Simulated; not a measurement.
CH2N2Si, SMILES `[C-]#[N+][Si]N` (excited triplet) (charge 0, multiplicity 3). This triplet is an excited state, 2.42 eV above the relaxed singlet at the level frozen-core CCSD(T)/cc-pVTZ.

Cartesian coordinates (Å):
```xyz
6

C      2.8073    -0.3280     0.1765
N      1.7047     0.0866     0.1756
Si     0.1621     0.8476     0.2176
N     -1.1953    -0.1223    -0.1378
H     -1.6657    -0.0479    -1.0267
H     -1.8130    -0.4360     0.5949
```
Charge 0, spin multiplicity 3.

**Question.** Give the natural occupations of the active orbitals, the CASSCF energy and the corrected energy for frozen-core SC-NEVPT2@CASSCF(6e,6o)/cc-pVTZ // PBE0-D3(BJ)/def2-TZVP.

**Answer.** 
```yaml
natural_occupations: 1.95, 1.95, 1.00, 1.00, 0.05, 0.05
CASSCF energy: -436.9428 Ha
corrected_energy: -437.4720 Ha
```
